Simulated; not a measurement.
Program: an electronic-structure code. Geometries: PBE0-D4/def2-TZVP. ΔE: electronic, gas phase. CCSD(T)/CBS adds triple-zeta CCSD(T) − MP2 to the extrapolated MP2 energy (def2 sets, frozen cores). Functionals use def2-TZVPP. Scalar relativity is left out up to krypton. Each species was taken in one conformer, which may not be the lowest.

Consider the redistribution: `C[S][Zn][NH2]` + `C[SiH2]BS` → `C[SiH2][Zn][NH2]` + `CSBS`.

| level | ΔE (kcal/mol) |
| --- | --- |
| revPBE-D4 | -10.0 |
| PBE-QIDH | -8.2 |
| LC-ωPBE | -8.0 |
| SCS-MP2/def2-QZVPP | -7.1 |

(1) What does CCSD(T)/CBS give? (Best estimate.)

(2) What do rigid-rotor, harmonic-oscillator terms from PBE0-D4/def2-TZVP frequencies (298.15 K, 1 bar) make of the CCSD(T)/CBS value? (Best estimate.)

Largest T1 diagnostic among the species: 0.014.

## Answers

(1) The program gave: -6.9 kcal/mol. The listed levels differ from it by -3.1, -1.3, -1.1, -0.2 kcal/mol.

(2) Computed: ΔZPE = -0.3 kcal/mol, ΔH = -6.9 kcal/mol, ΔS = 10 J/(mol·K), ΔG = -7.6 kcal/mol. Modes under 50 cm⁻¹ make the entropy rough.

At CCSD(T), def2-SVP lies −3.5 kcal/mol from the extrapolated value and def2-TZVPP −0.7 kcal/mol. From BLYP to BHLYP (50 % exact exchange), in def2-TZVPP and without D4, ΔE moves by +1.8 kcal/mol.

CCSD(T)/CBS has its own doubt, a few kJ/mol, so smaller differences from it don't rank the levels.

Wall-clock times of runs on species here (9 to 11 atoms): revPBE-D4/def2-TZVPP single point (4 runs), 2 to 5.5 s each; PBE0-D4/def2-TZVP vibrational analysis (4 runs), 2 to 4.9 min each. They ran on 2 to 4 threads of various AMD EPYC, Arm Neoverse and Intel Xeon processors. The hosts were shared, and the program was a development build.
